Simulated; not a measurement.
# Molecular dynamics, step by step

C3H9O3Si (charge -1), closed shell, PBE0-D4/def2-SVPD. Settings (timestep in fs, temperature in K; T counts 42 degrees of freedom):

```yaml
hamiltonian: {xc: pbe0, dispersion: d4}
md: {n_steps: 30, timestep: 0.5, temperature: 1500, ensemble: nve, seed: 392, initial_velocities: maxwell_boltzmann}
```

Start:

| atom | x (Å) | y (Å) | z (Å) |
| --- | --- | --- | --- |
| C1 | -0.6854 | 0.1305 | -1.8019 |
| C2 | 0.7890 | 0.0240 | -1.4423 |
| O3 | 1.0819 | -0.5383 | -0.3203 |
| O4 | 1.6266 | 0.4548 | -2.2263 |
| H5 | -0.8093 | 0.8218 | -2.6349 |
| H6 | -1.2863 | 0.4460 | -0.9461 |
| H7 | -1.0507 | -0.8581 | -2.0924 |
| C8 | 0.1954 | 1.3992 | 1.3782 |
| O9 | -0.4827 | 0.1988 | 1.5829 |
| Si10 | -0.0464 | -1.3409 | 1.0208 |
| H11 | -0.1502 | 2.1193 | 2.1316 |
| H12 | 0.0018 | 1.8356 | 0.3884 |
| H13 | 1.2823 | 1.2934 | 1.4716 |
| H14 | -0.7309 | -2.0616 | -0.1163 |
| H15 | -0.9656 | -1.9620 | 2.0989 |
| H16 | 1.2301 | -1.9627 | 1.5081 |

```json
{"step": "0", "time (fs)": "0.00", "potential energy less the start (meV)": "0.0", "kinetic energy (meV)": "2714.5", "T (K)": "1500"}
{"step": "2", "time (fs)": "1.00", "potential energy less the start (meV)": "171.1", "kinetic energy (meV)": "2546.2", "T (K)": "1407"}
{"step": "4", "time (fs)": "2.00", "potential energy less the start (meV)": "577.4", "kinetic energy (meV)": "2143.9", "T (K)": "1185"}
{"step": "6", "time (fs)": "3.00", "potential energy less the start (meV)": "985.8", "kinetic energy (meV)": "1737.5", "T (K)": "960"}
{"step": "8", "time (fs)": "4.00", "potential energy less the start (meV)": "1269.7", "kinetic energy (meV)": "1453.6", "T (K)": "803"}
{"step": "10", "time (fs)": "5.00", "potential energy less the start (meV)": "1414.4", "kinetic energy (meV)": "1308.5", "T (K)": "723"}
{"step": "12", "time (fs)": "6.00", "potential energy less the start (meV)": "1451.5", "kinetic energy (meV)": "1270.3", "T (K)": "702"}
{"step": "14", "time (fs)": "7.00", "potential energy less the start (meV)": "1442.1", "kinetic energy (meV)": "1278.4", "T (K)": "706"}
{"step": "16", "time (fs)": "8.00", "potential energy less the start (meV)": "1453.7", "kinetic energy (meV)": "1266.6", "T (K)": "700"}
{"step": "18", "time (fs)": "9.00", "potential energy less the start (meV)": "1470.9", "kinetic energy (meV)": "1252.2", "T (K)": "692"}
{"step": "20", "time (fs)": "10.00", "potential energy less the start (meV)": "1336.8", "kinetic energy (meV)": "1386.8", "T (K)": "766"}
{"step": "22", "time (fs)": "11.00", "potential energy less the start (meV)": "1039.2", "kinetic energy (meV)": "1679.6", "T (K)": "928"}
{"step": "24", "time (fs)": "12.00", "potential energy less the start (meV)": "842.3", "kinetic energy (meV)": "1875.0", "T (K)": "1036"}
{"step": "26", "time (fs)": "13.00", "potential energy less the start (meV)": "859.3", "kinetic energy (meV)": "1860.3", "T (K)": "1028"}
{"step": "28", "time (fs)": "14.00", "potential energy less the start (meV)": "984.5", "kinetic energy (meV)": "1737.0", "T (K)": "960"}
{"step": "30", "time (fs)": "15.00", "potential energy less the start (meV)": "1104.6", "kinetic energy (meV)": "1617.3", "T (K)": "894"}
```

Step 10, positions (Å) and forces (eV/Å):

```csv
atom,x,y,z,Fx,Fy,Fz
C1,-0.720,0.123,-1.779,1.959,-0.738,-0.739
C2,0.880,-0.057,-1.473,-4.766,2.529,-2.583
O3,1.096,-0.535,-0.382,1.973,-2.116,4.735
O4,1.626,0.480,-2.259,1.567,-0.025,-0.930
H5,-0.625,0.818,-2.642,-0.909,-0.224,0.427
H6,-1.197,0.542,-0.862,-0.011,-0.263,-0.708
H7,-1.131,-0.888,-2.084,0.086,1.109,0.380
C8,0.179,1.369,1.424,-1.214,4.900,-1.389
O9,-0.490,0.231,1.620,0.304,-2.376,-0.590
Si10,-0.063,-1.324,1.026,-0.889,-1.960,-0.283
H11,-0.172,2.001,2.268,0.584,0.331,0.030
H12,-0.293,2.050,0.487,1.320,-1.726,1.700
H13,1.297,1.492,1.355,-0.704,-1.001,-0.057
H14,-0.527,-2.222,-0.158,-0.186,0.601,0.472
H15,-0.956,-2.049,2.109,-0.495,0.639,-0.382
H16,0.999,-2.116,1.649,1.380,0.320,-0.083
```

Last step (30):

```csv
atom,x (Å),y (Å),z (Å)
C1,-0.6595,0.0984,-1.7708
C2,0.8427,-0.0900,-1.5984
O3,1.1902,-0.5869,-0.3729
O4,1.6658,0.5106,-2.3455
H5,-0.8286,0.8146,-2.6215
H6,-1.0796,0.6350,-0.8829
H7,-1.3821,-0.7849,-1.9679
C8,0.1047,1.4902,1.5275
O9,-0.4908,0.2066,1.6665
Si10,-0.0996,-1.3383,1.0391
H11,0.2047,1.9366,2.5043
H12,-0.6147,2.1704,0.7740
H13,1.1310,1.3431,1.0787
H14,-0.3522,-2.2556,-0.1057
H15,-1.2528,-1.8510,1.9101
H16,1.0977,-1.9881,1.7209
```

Time: 42 s of wall clock on 2 CPU threads of an AMD EPYC 7R13 and a share of one NVIDIA H100; the host was shared. Peak host memory: 1.1 GiB.
